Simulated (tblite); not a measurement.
Compound: C3H14N4Si.
Geometry (GFN2-xTB, Å), atoms numbered from 1 in this order:
```
atom  x, y, z in Å
C1     3.204   -0.261   -0.059
N2     2.225    0.788    0.082
Si3    0.639    0.501    0.682
N4    -0.008    2.103    0.776
N5     0.027   -0.700   -0.392
C6    -1.166   -1.480   -0.205
C7    -2.412   -0.858   -0.869
N8    -2.777    0.448   -0.354
H9     2.696   -1.173   -0.360
H10    3.934    0.007   -0.828
H11    3.745   -0.462    0.872
H12    2.651    1.648    0.388
H13    0.438   -0.048    2.027
H14   -0.927    2.264    1.150
H15    0.212    2.783    0.069
H16    0.315   -0.668   -1.359
H17   -1.343   -1.566    0.871
H18   -1.018   -2.489   -0.609
H19   -2.233   -0.749   -1.942
H20   -3.264   -1.530   -0.729
H21   -2.957    0.382    0.644
H22   -1.992    1.081   -0.474
```

Level: GFN2-xTB in tblite, geometry and Hessian alike; calculated harmonic values, unscaled, isolated species. Errors from tens to a few hundred cm⁻¹ against measured bands are possible. Modes of hydrogen on silicon can be 10 to 20 % off. One conformer, not necessarily the lowest.

Harmonic wavenumbers (cm⁻¹): 29.8, 76.3, 94.1, 104.5, 137.0, 160.7, 182.6, 206.5, 245.1, 289.8, 314.1, 342.3, 346.1, 392.4, 422.4, 510.1, 571.0, 641.8, 718.9, 746.5, 780.3, 845.9, 870.7, 891.0, 931.2, 961.4, 1023.8, 1069.2, 1093.1, 1115.5, 1123.6, 1168.4, 1179.8, 1218.9, 1316.5, 1321.6, 1325.1, 1375.4, 1378.4, 1419.2, 1473.8, 1476.3, 1493.7, 1507.7, 1526.1, 1578.0, 2208.3, 2891.0, 2898.0, 2951.4, 2954.6, 2961.8, 2966.5, 3037.6, 3374.5, 3404.6, 3448.0, 3466.2, 3494.8, 3535.4.

A = 2783, B = 974.6, C = 776.1 MHz; mass 134.099 u (most abundant isotopes); point group C1, symmetry number 1.

Task: Zero-point energy?

Result: Half the sum of the wavenumbers: 40795 cm⁻¹ = 488.01 kJ/mol.

Task: Entropy at 500 K, 1 bar (ideal gas, RRHO, classical rotation)?

Result: Translation 180.70, rotation 129.52, vibration 265.68: S = 575.9 J/(mol K).

Task: And Cp and H(500 K) − H(0)?

Result: Cp = 274.31 J/(mol K), of which vibrations give 241.05 (their classical limit is 60 R = 498.9); H(500 K) − H(0) = 82.50 kJ/mol without the zero-point energy, 65.87 from vibrations.

Task: Which modes carry the vibrational entropy at 500 K?

Result: 29.8 cm⁻¹: 28.74; 76.3 cm⁻¹: 20.94; 94.1 cm⁻¹: 19.20; 104.5 cm⁻¹: 18.34; 137.0 cm⁻¹: 16.11; 160.7 cm⁻¹: 14.80 J/(mol K); the other 54 give 147.55 together.

Task: Blend soft modes into free rotors: weight 1/[1 + (100 cm⁻¹/ν̃)⁴] for the oscillator and the rest for a rotor with moment μB/(μ + B), μ = h/(8π²ν), B = 10⁻⁴⁴ kg m². What vibrational entropy results?

Result: 245.76 J/(mol K) in place of 265.68, which changes −T·S at 500 K by +9.96 kJ/mol.

Task: How do the functions run with temperature in this model?

Result: 
```json
{"T (K)": "100", "S (J/(mol K))": "306.5", "Cp (J/(mol K))": "96.1", "H − H(0) (kJ/mol)": "6.26", "G − H(0) (kJ/mol)": "-24.40", "ln q(vib)": "2.47"}
{"T (K)": "200", "S (J/(mol K))": "389.4", "Cp (J/(mol K))": "146.5", "H − H(0) (kJ/mol)": "18.50", "G − H(0) (kJ/mol)": "-59.38", "ln q(vib)": "6.06"}
{"T (K)": "300", "S (J/(mol K))": "457.5", "Cp (J/(mol K))": "192.4", "H − H(0) (kJ/mol)": "35.45", "G − H(0) (kJ/mol)": "-101.80", "ln q(vib)": "9.55"}
{"T (K)": "800", "S (J/(mol K))": "724.0", "Cp (J/(mol K))": "355.2", "H − H(0) (kJ/mol)": "177.97", "G − H(0) (kJ/mol)": "-401.21", "ln q(vib)": "25.13"}
{"T (K)": "1000", "S (J/(mol K))": "807.3", "Cp (J/(mol K))": "391.6", "H − H(0) (kJ/mol)": "252.82", "G − H(0) (kJ/mol)": "-554.51", "ln q(vib)": "30.61"}
```

q(vib) and H(0) count from the zero-point level.

Task: What must be added to the electronic energy to get the Gibbs energy at 500 K and 1 bar?

Result: ZPE + [H(500 K) − H(0)] − T·S = 488.01 + 82.50 − 287.94 = 282.57 kJ/mol.

Hindered rotation and anharmonicity are outside this model. Other conformers, if any are populated, would add a mixing term that is left out. The structure is chiral; the term R ln 2 for an equal mix with its mirror image is left out.

Time and hardware: the GFN2-xTB harmonic vibrations run behind this (22 atoms in its input) needed 0.94 s of wall time on one thread of Arm Neoverse V1. The host was shared with other jobs.
